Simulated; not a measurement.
# Molecular dynamics of C$_{2}$H$_{6}$ClGeN

Input:

```yaml
crystal:
  periodic: [false, false, false]
  atoms:
    - { symbol: "N", position_ang: [0.265144, 1.653264, 1.785789] }
    - { symbol: C, position_ang: [0.19344, 1.420856, 0.495133] }
    - { symbol: Ge, position_ang: [-0.829495, -0.08639, -0.293251] }
    - { symbol: C, position_ang: [0.44343, -1.255601, -1.259989] }
    - { symbol: Cl, position_ang: [1.673799, -1.93314, -0.118801] }
    - { symbol: H, position_ang: [-0.168621, 1.082119, 2.54832] }
    - { symbol: H, position_ang: [0.976769, 2.302735, 1.110791] }
    - { symbol: H, position_ang: [-1.533468, -0.903885, 0.827656] }
    - { symbol: H, position_ang: [-1.868982, 0.448407, -1.305894] }
    - { symbol: H, position_ang: [-0.068362, -2.100567, -1.740304] }
    - { symbol: H, position_ang: [0.981644, -0.684696, -2.02885] }
basis:
  gaussian: { orbitals: def2-SVP }
hamiltonian:
  xc: b3lyp
md:
  timestep: 0.5
  n_steps: 200
  ensemble: nve
  temperature: 300.0
  initial_velocities: maxwell_boltzmann
  seed: 8488
```

Command:

```bash
$ dft run input.yaml --threads 2 --pin off --max-ram 3072MiB --backend cpu --events-out ev --progress --plain --runs-dir out
```

It starts at the highest image of a converged band. Of that band: The profile has 2 maxima (images 2, 4) with wells between them (image 3): this band takes more than one step, which may be the mechanism or a detour left from its start path. Neighbouring images differ by up to 3.5 eV, so the band resolves the path poorly. A vibrational analysis at the climbing image gives one clearly imaginary mode, 2060i cm⁻¹: a first-order saddle point.

Output, in part (one step line in 3, the closing report, with atoms numbered from 0):

```
md step     0: t =     0.00 fs  T =   300.0 K  F+E_penalty+E_count = -72686.07643400 eV  E_kin = 0.349002 eV  conserved = -72685.72743200 eV  (27 SCF iters)
md step     3: t =     1.50 fs  T =   235.1 K  F+E_penalty+E_count = -72685.99973509 eV  E_kin = 0.273512 eV  conserved = -72685.72622321 eV  (34 SCF iters)
md step     6: t =     3.00 fs  T =   153.0 K  F+E_penalty+E_count = -72685.90337223 eV  E_kin = 0.177943 eV  conserved = -72685.72542935 eV  (28 SCF iters)
md step     9: t =     4.50 fs  T =   135.7 K  F+E_penalty+E_count = -72685.88402431 eV  E_kin = 0.157891 eV  conserved = -72685.72613308 eV  (28 SCF iters)
md step    12: t =     6.00 fs  T =   128.0 K  F+E_penalty+E_count = -72685.87470636 eV  E_kin = 0.148868 eV  conserved = -72685.72583800 eV  (33 SCF iters)
md step    15: t =     7.50 fs  T =   147.0 K  F+E_penalty+E_count = -72685.89662707 eV  E_kin = 0.171016 eV  conserved = -72685.72561150 eV  (34 SCF iters)
md step    18: t =     9.00 fs  T =   215.2 K  F+E_penalty+E_count = -72685.97632041 eV  E_kin = 0.250329 eV  conserved = -72685.72599131 eV  (33 SCF iters)
md step    21: t =    10.50 fs  T =   303.5 K  F+E_penalty+E_count = -72686.07878535 eV  E_kin = 0.353038 eV  conserved = -72685.72574783 eV  (32 SCF iters)
md step    24: t =    12.00 fs  T =   471.2 K  F+E_penalty+E_count = -72686.27188503 eV  E_kin = 0.548180 eV  conserved = -72685.72370510 eV  (32 SCF iters)
md step    27: t =    13.50 fs  T =   935.8 K  F+E_penalty+E_count = -72686.81346325 eV  E_kin = 1.088696 eV  conserved = -72685.72476679 eV  (32 SCF iters)
md step    30: t =    15.00 fs  T =  1599.0 K  F+E_penalty+E_count = -72687.59122588 eV  E_kin = 1.860190 eV  conserved = -72685.73103547 eV  (32 SCF iters)
md step    33: t =    16.50 fs  T =  1858.9 K  F+E_penalty+E_count = -72687.89709905 eV  E_kin = 2.162493 eV  conserved = -72685.73460633 eV  (32 SCF iters)
md step    36: t =    18.00 fs  T =  1436.2 K  F+E_penalty+E_count = -72687.40040001 eV  E_kin = 1.670787 eV  conserved = -72685.72961323 eV  (33 SCF iters)
md step    39: t =    19.50 fs  T =   817.3 K  F+E_penalty+E_count = -72686.67613961 eV  E_kin = 0.950828 eV  conserved = -72685.72531137 eV  (32 SCF iters)
md step    42: t =    21.00 fs  T =   476.5 K  F+E_penalty+E_count = -72686.27860308 eV  E_kin = 0.554375 eV  conserved = -72685.72422776 eV  (33 SCF iters)
md step    45: t =    22.50 fs  T =   566.8 K  F+E_penalty+E_count = -72686.38373336 eV  E_kin = 0.659331 eV  conserved = -72685.72440250 eV  (31 SCF iters)
md step    48: t =    24.00 fs  T =  1026.3 K  F+E_penalty+E_count = -72686.92477597 eV  E_kin = 1.193887 eV  conserved = -72685.73088869 eV  (32 SCF iters)
md step    51: t =    25.50 fs  T =  1152.5 K  F+E_penalty+E_count = -72687.07763908 eV  E_kin = 1.340769 eV  conserved = -72685.73687022 eV  (31 SCF iters)
md step    54: t =    27.00 fs  T =  1019.0 K  F+E_penalty+E_count = -72686.90978426 eV  E_kin = 1.185421 eV  conserved = -72685.72436363 eV  (29 SCF iters)
md step    57: t =    28.50 fs  T =  1295.8 K  F+E_penalty+E_count = -72687.24403251 eV  E_kin = 1.507429 eV  conserved = -72685.73660394 eV  (32 SCF iters)
md step    60: t =    30.00 fs  T =   954.5 K  F+E_penalty+E_count = -72686.83775839 eV  E_kin = 1.110400 eV  conserved = -72685.72735791 eV  (32 SCF iters)
md step    63: t =    31.50 fs  T =   708.2 K  F+E_penalty+E_count = -72686.54805240 eV  E_kin = 0.823860 eV  conserved = -72685.72419240 eV  (31 SCF iters)
md step    66: t =    33.00 fs  T =   919.0 K  F+E_penalty+E_count = -72686.79574917 eV  E_kin = 1.069079 eV  conserved = -72685.72666997 eV  (32 SCF iters)
md step    69: t =    34.50 fs  T =  1368.0 K  F+E_penalty+E_count = -72687.32275970 eV  E_kin = 1.591404 eV  conserved = -72685.73135614 eV  (33 SCF iters)
md step    72: t =    36.00 fs  T =  1381.7 K  F+E_penalty+E_count = -72687.35313052 eV  E_kin = 1.607401 eV  conserved = -72685.74572946 eV  (32 SCF iters)
md step    75: t =    37.50 fs  T =   698.2 K  F+E_penalty+E_count = -72686.52352529 eV  E_kin = 0.812284 eV  conserved = -72685.71124162 eV  (32 SCF iters)
md step    78: t =    39.00 fs  T =  1308.7 K  F+E_penalty+E_count = -72687.26672880 eV  E_kin = 1.522467 eV  conserved = -72685.74426169 eV  (32 SCF iters)
md step    81: t =    40.50 fs  T =  1015.4 K  F+E_penalty+E_count = -72686.90992579 eV  E_kin = 1.181237 eV  conserved = -72685.72868879 eV  (33 SCF iters)
md step    84: t =    42.00 fs  T =   522.7 K  F+E_penalty+E_count = -72686.33347145 eV  E_kin = 0.608020 eV  conserved = -72685.72545101 eV  (32 SCF iters)
md step    87: t =    43.50 fs  T =   350.7 K  F+E_penalty+E_count = -72686.13163497 eV  E_kin = 0.407960 eV  conserved = -72685.72367453 eV  (32 SCF iters)
md step    90: t =    45.00 fs  T =   660.6 K  F+E_penalty+E_count = -72686.49414577 eV  E_kin = 0.768466 eV  conserved = -72685.72567938 eV  (33 SCF iters)
md step    93: t =    46.50 fs  T =  1252.0 K  F+E_penalty+E_count = -72687.18666840 eV  E_kin = 1.456492 eV  conserved = -72685.73017612 eV  (32 SCF iters)
md step    96: t =    48.00 fs  T =  1476.2 K  F+E_penalty+E_count = -72687.46367465 eV  E_kin = 1.717348 eV  conserved = -72685.74632681 eV  (32 SCF iters)
md step    99: t =    49.50 fs  T =  1003.2 K  F+E_penalty+E_count = -72686.88083061 eV  E_kin = 1.167077 eV  conserved = -72685.71375342 eV  (31 SCF iters)
md step   102: t =    51.00 fs  T =  1652.7 K  F+E_penalty+E_count = -72687.66700437 eV  E_kin = 1.922597 eV  conserved = -72685.74440782 eV  (31 SCF iters)
md step   105: t =    52.50 fs  T =  1282.9 K  F+E_penalty+E_count = -72687.22195363 eV  E_kin = 1.492434 eV  conserved = -72685.72951963 eV  (32 SCF iters)
md step   108: t =    54.00 fs  T =   658.7 K  F+E_penalty+E_count = -72686.49312872 eV  E_kin = 0.766330 eV  conserved = -72685.72679845 eV  (32 SCF iters)
md step   111: t =    55.50 fs  T =   295.0 K  F+E_penalty+E_count = -72686.06462798 eV  E_kin = 0.343216 eV  conserved = -72685.72141214 eV  (33 SCF iters)
md step   114: t =    57.00 fs  T =   664.5 K  F+E_penalty+E_count = -72686.49903204 eV  E_kin = 0.772987 eV  conserved = -72685.72604463 eV  (32 SCF iters)
md step   117: t =    58.50 fs  T =  1239.5 K  F+E_penalty+E_count = -72687.18489150 eV  E_kin = 1.441962 eV  conserved = -72685.74292901 eV  (31 SCF iters)
md step   120: t =    60.00 fs  T =   816.9 K  F+E_penalty+E_count = -72686.66682165 eV  E_kin = 0.950297 eV  conserved = -72685.71652514 eV  (32 SCF iters)
md step   123: t =    61.50 fs  T =  1443.9 K  F+E_penalty+E_count = -72687.42564974 eV  E_kin = 1.679803 eV  conserved = -72685.74584668 eV  (32 SCF iters)
md step   126: t =    63.00 fs  T =  1510.8 K  F+E_penalty+E_count = -72687.48990021 eV  E_kin = 1.757553 eV  conserved = -72685.73234701 eV  (33 SCF iters)
md step   129: t =    64.50 fs  T =  1006.0 K  F+E_penalty+E_count = -72686.89637552 eV  E_kin = 1.170284 eV  conserved = -72685.72609121 eV  (32 SCF iters)
md step   132: t =    66.00 fs  T =   697.2 K  F+E_penalty+E_count = -72686.53627428 eV  E_kin = 0.811091 eV  conserved = -72685.72518325 eV  (32 SCF iters)
md step   135: t =    67.50 fs  T =   702.9 K  F+E_penalty+E_count = -72686.54342834 eV  E_kin = 0.817718 eV  conserved = -72685.72571033 eV  (31 SCF iters)
md step   138: t =    69.00 fs  T =   958.0 K  F+E_penalty+E_count = -72686.84259092 eV  E_kin = 1.114474 eV  conserved = -72685.72811690 eV  (31 SCF iters)
md step   141: t =    70.50 fs  T =  1112.8 K  F+E_penalty+E_count = -72687.03227786 eV  E_kin = 1.294544 eV  conserved = -72685.73773357 eV  (32 SCF iters)
md step   144: t =    72.00 fs  T =   827.8 K  F+E_penalty+E_count = -72686.68376511 eV  E_kin = 0.963057 eV  conserved = -72685.72070849 eV  (32 SCF iters)
md step   147: t =    73.50 fs  T =  1079.6 K  F+E_penalty+E_count = -72686.99244270 eV  E_kin = 1.255953 eV  conserved = -72685.73648993 eV  (29 SCF iters)
md step   150: t =    75.00 fs  T =   880.9 K  F+E_penalty+E_count = -72686.75238806 eV  E_kin = 1.024802 eV  conserved = -72685.72758623 eV  (33 SCF iters)
md step   153: t =    76.50 fs  T =   699.6 K  F+E_penalty+E_count = -72686.53850656 eV  E_kin = 0.813832 eV  conserved = -72685.72467423 eV  (33 SCF iters)
md step   156: t =    78.00 fs  T =   915.3 K  F+E_penalty+E_count = -72686.79088776 eV  E_kin = 1.064819 eV  conserved = -72685.72606906 eV  (32 SCF iters)
md step   159: t =    79.50 fs  T =  1341.8 K  F+E_penalty+E_count = -72687.29343753 eV  E_kin = 1.560972 eV  conserved = -72685.73246556 eV  (31 SCF iters)
md step   162: t =    81.00 fs  T =  1370.3 K  F+E_penalty+E_count = -72687.32318505 eV  E_kin = 1.594090 eV  conserved = -72685.72909522 eV  (32 SCF iters)
md step   165: t =    82.50 fs  T =  1325.8 K  F+E_penalty+E_count = -72687.27146087 eV  E_kin = 1.542396 eV  conserved = -72685.72906442 eV  (32 SCF iters)
md step   168: t =    84.00 fs  T =  1221.6 K  F+E_penalty+E_count = -72687.15289078 eV  E_kin = 1.421108 eV  conserved = -72685.73178243 eV  (32 SCF iters)
md step   171: t =    85.50 fs  T =   757.9 K  F+E_penalty+E_count = -72686.60785178 eV  E_kin = 0.881684 eV  conserved = -72685.72616763 eV  (32 SCF iters)
md step   174: t =    87.00 fs  T =   459.9 K  F+E_penalty+E_count = -72686.25945529 eV  E_kin = 0.534994 eV  conserved = -72685.72446090 eV  (32 SCF iters)
md step   177: t =    88.50 fs  T =   562.2 K  F+E_penalty+E_count = -72686.37860905 eV  E_kin = 0.654030 eV  conserved = -72685.72457879 eV  (32 SCF iters)
md step   180: t =    90.00 fs  T =   996.4 K  F+E_penalty+E_count = -72686.89061017 eV  E_kin = 1.159167 eV  conserved = -72685.73144287 eV  (32 SCF iters)
md step   183: t =    91.50 fs  T =  1154.7 K  F+E_penalty+E_count = -72687.07042463 eV  E_kin = 1.343272 eV  conserved = -72685.72715245 eV  (32 SCF iters)
md step   186: t =    93.00 fs  T =  1559.0 K  F+E_penalty+E_count = -72687.54816158 eV  E_kin = 1.813704 eV  conserved = -72685.73445791 eV  (32 SCF iters)
md step   189: t =    94.50 fs  T =  1650.0 K  F+E_penalty+E_count = -72687.65515893 eV  E_kin = 1.919496 eV  conserved = -72685.73566319 eV  (32 SCF iters)
md step   192: t =    96.00 fs  T =   979.8 K  F+E_penalty+E_count = -72686.86566560 eV  E_kin = 1.139859 eV  conserved = -72685.72580675 eV  (32 SCF iters)
md step   195: t =    97.50 fs  T =   516.9 K  F+E_penalty+E_count = -72686.32493466 eV  E_kin = 0.601273 eV  conserved = -72685.72366144 eV  (32 SCF iters)
md step   198: t =    99.00 fs  T =   572.1 K  F+E_penalty+E_count = -72686.38926770 eV  E_kin = 0.665520 eV  conserved = -72685.72374813 eV  (33 SCF iters)
md step   200: t =   100.00 fs  T =   893.4 K  F+E_penalty+E_count = -72686.76633442 eV  E_kin = 1.039306 eV  conserved = -72685.72702806 eV  (28 SCF iters)
Total energy: -72686.76661087 eV, -2671.1894040897 hartree
Atom 0 at     0.132700     1.557974     1.728895 Å, force     3.247828     5.361002    -0.771034 eV/Å
Atom 1 at     0.250969     1.572156     0.415494 Å, force    -0.974769    -2.682456    -0.643205 eV/Å
Atom 2 at    -0.802531    -0.071135    -0.268414 Å, force     0.768357     0.796507     0.044425 eV/Å
Atom 3 at     0.377445    -1.324993    -1.271415 Å, force     0.382134     0.416805     1.836492 eV/Å
Atom 4 at     1.695303    -1.956815    -0.139972 Å, force    -0.444185    -0.037885    -0.293623 eV/Å
Atom 5 at    -0.648939     1.256748     2.361495 Å, force     0.907635    -0.065299    -0.157016 eV/Å
Atom 6 at     0.870419     2.495298     1.881045 Å, force    -3.131516    -3.289896     1.641980 eV/Å
Atom 7 at    -1.447774    -0.829248     0.917446 Å, force    -0.076623    -0.168159     0.091487 eV/Å
Atom 8 at    -1.862146     0.329399    -1.262804 Å, force    -0.645213     0.178858    -0.488092 eV/Å
Atom 9 at    -0.273320    -2.124709    -1.565003 Å, force    -0.183470    -0.967259    -0.428133 eV/Å
Atom 10 at     0.922820    -0.901797    -2.089769 Å, force     0.149822     0.457781    -0.833281 eV/Å
Dipole moment:    -0.360607     0.236876     0.361263 e Å
```

All steps were run. The conserved energy stayed within 1.8 meV per atom of its start (net change 0.037 meV per atom), so the integration is sound. The kinetic energy rose, since the run started high on the potential surface and went downhill. A run of 0.1 ps of so small a system gives no equilibrium averages. The orbitals stay closed-shell, which can raise the energy where a bond breaks towards radicals; this wasn't checked here.

Between its relaxed ends the band would form N1–H7 and break C2–H7. These pairs go: N1–H7 1.18 → 1.20 Å, C2–H7 1.33 → 1.84 Å. In the last frame they stand as after the step (other bonds may differ from the relaxed reactants and products). These pairs come and go: their bonding changes 11 times, last at 100 of 100 fs, so the outcome isn't settled. It ends as one piece, C2H6ClGeN. Pairs count as bonded within 1.25 times the sum of covalent radii (0.12 Å more for H–H).

Last frame:

```xyz
11
Properties=species:S:1:pos:R:3
N 0.133 1.558 1.729
C 0.251 1.572 0.415
Ge -0.802 -0.071 -0.268
C 0.377 -1.325 -1.271
Cl 1.695 -1.957 -0.140
H -0.649 1.257 2.361
H 0.870 2.495 1.881
H -1.448 -0.829 0.917
H -1.862 0.329 -1.263
H -0.273 -2.125 -1.565
H 0.923 -0.902 -2.090
```

Time of the run: 5.7 min on 2 threads of AMD EPYC 9R45 96-Core Processor (Zen 5), on a shared host, peak memory 0.34 GiB.
